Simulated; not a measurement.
Gas-phase electronic energies from the program, PBE0-D4/def2-TZVP geometries. CCSD(T)/CBS is the MP2 limit (def2-TZVPP, def2-QZVPP) plus CCSD(T) − MP2 in def2-TZVPP, frozen cores. This one scheme is used for every species. DFT in def2-TZVPP. B3LYP here is the variant with VWN-RPA as its local correlation; programs differ in this. Each species was taken in one conformer, which may not be the lowest.

Consider the ligand exchange at the Al–S bond: `[CH3][AlH][S][SiH3]` + `BO` → `B[O][AlH][CH3]` + `[SiH3]S`.

Task: Is it downhill or uphill in electronic energy at CCSD(T)/CBS, and by how much? (An estimate is asked.)

Result: The calculation gave: Downhill: ΔE = -2.8 kcal/mol.

Task: What do these levels give: PBE-D4, r2SCAN-D4, PBE, r2SCAN, B3LYP, HF/def2-TZVPP, CCSD(T)/def2-TZVPP, HF/def2-QZVPP, MP2/def2-QZVPP, HF/CBS(def2), MP2/CBS(def2), CCSD/CBS(def2)? (Best estimate.)

Result: The calculation gave: PBE-D4 -0.9, r2SCAN-D4 -2.8, PBE -2.2, r2SCAN -3.2, B3LYP -6.4, HF/def2-TZVPP -7.4, CCSD(T)/def2-TZVPP -3.2, HF/def2-QZVPP -7.9, MP2/def2-QZVPP -2.4, HF/CBS(def2) -8.0, MP2/CBS(def2) -2.0, CCSD/CBS(def2) -3.8 kcal/mol.

Largest T1 diagnostic among the species: 0.014.

In def2-TZVPP, CCSD(T) changes the Hartree–Fock value by +4.2 kcal/mol (the triples alone add +1.0 kcal/mol) and MP2 changes it by +4.9 kcal/mol. The D4 term adds +2.0 kcal/mol with B3LYP and +1.1 kcal/mol with PBE0; it sums over pairs of atoms, weighted by their polarisabilities, and B3LYP, whose exchange is more repulsive, gets the larger term.

Wall times of runs on species here (5 to 11 atoms): PBE-D4/def2-TZVPP single point (4 runs), 0.75 to 3.2 s each on 2 to 4 threads; r2SCAN-D4/def2-TZVPP single point (4 runs), 1.5 to 6.5 s each on 2 to 4 threads; PBE0-D4/def2-TZVP vibrational analysis (3 runs), 13 s to 2.2 min each on 2 threads; CCSD(T)/def2-TZVPP single point (4 runs), 2.5 to 91 s each on 2 to 4 threads. They ran on Arm Neoverse V1 or Intel Xeon Platinum 8488C (where recorded). Some hosts were shared, and the program was a development build.
